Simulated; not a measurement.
cis-FeMe2(PF3)4 (C₂H₆F₁₂FeP₄), relaxed as a singlet with RKS PBE-D4/def2-SVP, starting from the GFN2-xTB geometry. Force threshold 0.03 eV/Å.

Start:

```csv
atom,x (Å),y (Å),z (Å)
C1,1.3457,1.2812,-0.6721
C2,-0.4772,0.9543,1.6804
F3,-0.9619,-3.0566,0.6892
F4,-2.6069,-1.8970,-0.4724
F5,-2.3541,-1.5719,1.8176
F6,0.3284,-0.3585,-3.2143
F7,-0.1771,-2.4312,-2.2910
F8,1.9634,-1.5490,-2.0893
F9,1.2761,-1.6895,2.4055
F10,2.4267,0.2887,2.0043
F11,2.7954,-1.5465,0.6462
F12,-1.6686,1.5070,-2.3484
F13,-1.2875,2.8383,-0.4964
F14,-2.9328,1.2008,-0.4160
Fe15,-0.0280,-0.0710,-0.0218
P16,-1.4286,-1.5465,0.5331
P17,0.4809,-1.0661,-1.8053
P18,1.5470,-0.7224,1.1754
P19,-1.3946,1.2954,-0.7993
H20,1.0720,1.7271,-1.6306
H21,2.3342,0.8388,-0.8126
H22,1.4648,2.0999,0.0337
H23,-1.5375,1.2053,1.7495
H24,0.0769,1.8868,1.7508
H25,-0.2569,0.3825,2.5840
```

```csv
step,energy (eV),largest force component (eV/Å),SCF passes
1,-106229.9842,1.348,36
2,-106230.4489,0.603,22
3,-106230.5196,0.346,22
4,-106230.5449,0.115,22
5,-106230.5477,0.037,22
6,-106230.5484,0.017,22
```

Force components are those of the run's own axes.

End:

```tsv
atom	x (Å)	y (Å)	z (Å)
C1	1.3822	1.3211	-0.6957
C2	-0.4792	0.9751	1.7062
F3	-0.9165	-3.1049	0.6778
F4	-2.6611	-1.9018	-0.4923
F5	-2.2553	-1.4688	1.8516
F6	0.3321	-0.2776	-3.2380
F7	-0.1740	-2.4469	-2.2997
F8	2.0396	-1.5043	-2.0667
F9	1.1374	-1.6520	2.4731
F10	2.3985	0.3332	1.9271
F11	2.7083	-1.6674	0.6318
F12	-1.7295	1.3888	-2.3632
F13	-1.1937	2.8108	-0.5006
F14	-2.9485	1.1668	-0.2840
Fe15	-0.0428	-0.1288	-0.0676
P16	-1.4219	-1.5909	0.4835
P17	0.5110	-1.0610	-1.8467
P18	1.4991	-0.7628	1.1793
P19	-1.4221	1.2513	-0.7923
H20	1.1203	1.7855	-1.6669
H21	2.3973	0.8952	-0.8221
H22	1.4235	2.1111	0.0756
H23	-1.5503	1.2479	1.7737
H24	0.1310	1.8957	1.7336
H25	-0.2857	0.3845	2.6226
```

By distances, no bond broke or formed. The bond that changes most is C2–Fe15, from 2.04 to 2.13 Å (atoms count from 1).

No frequencies were taken in this run, so the end may be a saddle point.

Run time 30 s (2 threads of AMD EPYC 7R13 on a shared host and a share (18 GiB) of an NVIDIA H100 80GB HBM3), peak host memory 1 GiB.
